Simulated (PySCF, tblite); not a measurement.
Isomers of C6H16N2, one GFN2-xTB conformer each. Single-point energies are computed at PBE0/pcSseg-1 (PySCF, gas phase, no added dispersion term), electronic only.

```
      SMILES  GFN2-xTB relative energy (kJ/mol)
CCN(C)N(C)CC                                0.0
CCN(C)NC(C)C                                4.2
  CCCN(C)NCC                               12.4
```

Conformers: `[CH3:1][CH2:2][N:3]([CH3:4])[N:5]([CH3:6])[CH2:7][CH3:8]` with C1–C2–N3–C4 170°, C2–N3–N5–C6 -84°, N3–N5–C7–C8 -57°; `[CH3:1][CH2:2][N:3]([CH3:4])[NH:5][CH:6]([CH3:7])[CH3:8]` with C1–C2–N3–C4 174°, C2–N3–N5–C6 151°, N3–N5–C6–C7 -61°; `[CH3:1][CH2:2][CH2:3][N:4]([CH3:5])[NH:6][CH2:7][CH3:8]` with C1–C2–C3–N4 67°, C2–C3–N4–C5 -168°, C3–N4–N6–C7 -149°, N4–N6–C7–C8 171°.

Q: What does PBE0/pcSseg-1 give for the same structures?

A: 
```tsv
SMILES	PBE0/pcSseg-1 E (Eh)	PBE0/pcSseg-1 (kJ/mol)	GFN2-xTB (kJ/mol)	point group
CCN(C)NC(C)C	-347.27445	0.0	4.2	C1
CCCN(C)NCC	-347.27057	10.2	12.4	C1
CCN(C)N(C)CC	-347.26204	32.6	0.0	C2
```

GFN2-xTB puts CCN(C)N(C)CC lowest instead; measured from each level's own lowest isomer, the values differ by up to 32.6 kJ/mol (CCN(C)N(C)CC: 0.0 against 32.6). As drawn, the lowest has an N–H bond, which the highest lacks. Neighbours about 10 kJ/mol apart or less (CCN(C)NC(C)C and CCCN(C)NCC) can change places with a better method, another conformer or zero-point energy.

Q: Which frontier levels, dipoles and rotational constants go with these structures?

A: 
| SMILES | HOMO (eV, PBE0/pcSseg-1) | LUMO (eV) | dipole (D) | A, B, C (MHz) |
| --- | --- | --- | --- | --- |
| CCN(C)NC(C)C | -6.39 | 1.38 | 1.35 | 2717, 1333, 1123 |
| CCCN(C)NCC | -6.39 | 1.41 | 1.42 | 2445, 1290, 985.0 |
| CCN(C)N(C)CC | -6.12 | 1.41 | 1.11 | 2152, 1704, 1403 |

Q: What happens when harmonic zero-point energies from GFN2-xTB frequencies are added?

A: 
```json
{"SMILES": "CCN(C)NC(C)C", "ZPE (kJ/mol)": "570.4", "electronic (kJ/mol)": "0.0", "with ZPE (kJ/mol)": "0.0"}
{"SMILES": "CCCN(C)NCC", "ZPE (kJ/mol)": "571.6", "electronic (kJ/mol)": "10.2", "with ZPE (kJ/mol)": "11.4"}
{"SMILES": "CCN(C)N(C)CC", "ZPE (kJ/mol)": "569.5", "electronic (kJ/mol)": "32.6", "with ZPE (kJ/mol)": "31.8"}
```

The zero-point energies span 2.1 kJ/mol. The order is unchanged.

Wall time of the runs with 24 atoms in the input: PBE0/pcSseg-1 NMR shielding in PySCF (3 runs), 21 to 39 s each. They ran on one thread of AMD EPYC 9R45 or Arm Neoverse V2. The times give a sense of scale. The hosts were shared with other jobs.
